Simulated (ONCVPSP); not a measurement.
**Plane-wave convergence, ONCV potential for uranium (U)**

| Item | Value |
| --- | --- |
| Element | uranium |
| Generator | ONCVPSP 4.0.1 |
| Type | optimised norm-conserving Vanderbilt (ONCV) |
| Functional | PBE |
| Relativity | scalar-relativistic |
| Frozen core | [Xe] 4f14 5d10 |
| Valence charge | 14 |
| Reference configuration | 5f3 6s2 6p6 6d1 7s2 |
| Partial waves | 6s+7s: rc 2.25 bohr, ncon 4, nbas 8, qcut 4.8 1/bohr, 3 projectors, debl 2 Ha; 6p: rc 2.65 bohr, ncon 4, nbas 7, qcut 4.9 1/bohr, 2 projectors, debl 0.3 Ha; 6d: rc 2.80 bohr, ncon 4, nbas 8, qcut 3.5 1/bohr, 2 projectors, debl 2.2 Ha; 5f: rc 1.80 bohr, ncon 4, nbas 9, qcut 11.3 1/bohr, 1 projector |
| Local potential | polynomial inside 1.40 bohr (lpopt 5, dvloc0 0 Ha) |
| Core correction | Teter function fitted to the true core (icmod 2), fcfact 0.45 |

In the p channel the program set the typed energies aside and used -0.854, 0.250 Ha.

For each optimised wave give the share of its norm inside rc, the residual kinetic energy above qcut (Ha) and the cutoffs (Ha) for errors of 10, 1, 0.1 and 0.01 mHa per electron.

```
         wave  norm inside rc  residual KE  10 mHa  1 mHa  0.1 mHa  0.01 mHa
           6s           0.941      5.4e-05     6.9    9.1     11.4      30.9
           7s           0.064      4.6e-05     5.5    8.6     11.0      20.1
s projector 3           0.116      5.9e-04     8.3   11.0     17.8      32.9
           6p           0.906      2.4e-06     3.5    6.3      9.2      11.1
p projector 2           0.161      1.6e-05     3.4    7.7     10.5      13.1
           6d           0.439      3.3e-05     3.3    4.6      5.6       8.0
d projector 2           0.236      2.3e-04     4.9    5.6      8.0      35.6
           5f           0.741      5.4e-08    34.4   41.7     47.6      52.6
```

The occupied waves need 42 Ha and 48 Ha for 1 and 0.1 mHa. Note: no bound ghost flagged; GHOST(+) flagged for s at 17.8 eV, p at 40.3 eV. 1 of 4 tests not solved or not reliable.

Time and hardware: the ONCVPSP run behind this took 4.5 s on one thread (processor not recorded).
